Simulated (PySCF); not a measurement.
Adiabatic ionisation energy: calculation against experiment

These are calculated values, ωB97X-D3(BJ)/ma-def2-TZVP in PySCF (grid level 2) at geometries from PBE0-D3(BJ)/def2-SVP. The prefix ma- adds one diffuse s and one diffuse p function on all atoms but H. Zero-point energies come from unscaled PBE0-D3(BJ)/def2-SVP harmonic frequencies.

| molecule | computed / eV | measured / eV | difference |
| --- | --- | --- | --- |
| `CB(C)N(C)C` (C4H12BN) | 8.40 | 8.92 | -0.52 |
| 2-propanethiol, `CC(C)S` (C3H8S) | 9.11 | 9.15 | -0.04 |
| 1,2-difluorobenzene, `Fc1ccccc1F` (C6H4F2) | 9.14 | 9.29 | -0.15 |
| 1,2,4-trifluorobenzene, `Fc1ccc(F)c(F)c1` (C6H3F3) | 9.14 | 9.30 | -0.17 |
| vinyl bromide, `C=CBr` (C2H3Br) | 9.68 | 9.82 | -0.14 |
| 1,1-difluoroethane, `CC(F)F` (C2H4F2) | 11.63 | 11.87 | -0.24 |
| `CC#N` (C2H3N) | 11.97 | 12.20 | -0.23 |
| hydrogen fluoride, `F` (HF) | 16.02 | 16.03 | -0.01 |

Measured values: NIST Chemistry WebBook, evaluated or the median of agreeing entries. Mean signed difference -0.19 eV, mean absolute 0.19 eV, over these rows.

`CB(C)N(C)C` (C4H12BN): the gap is larger than usual, and may come from another state, site, conformer or species, from an onset or band maximum that doesn't mark the energy named, from the functional or basis, or from an outlying measurement.

Question: What do calculation and experiment give for ammonia, `N` (NH3)?

Answer: Computed 10.18 eV, measured 10.07 eV.

Differences come from unrounded values, so a last digit can differ from that of the printed terms.

Run times: 9 timed runs behind this (inputs of 2 to 18 atoms) needed 4.9 s to 61 min of wall time each (median 2.7 min), on one thread of various Arm Neoverse and Intel Xeon processors. The hosts were shared with other jobs, which can slow a run.
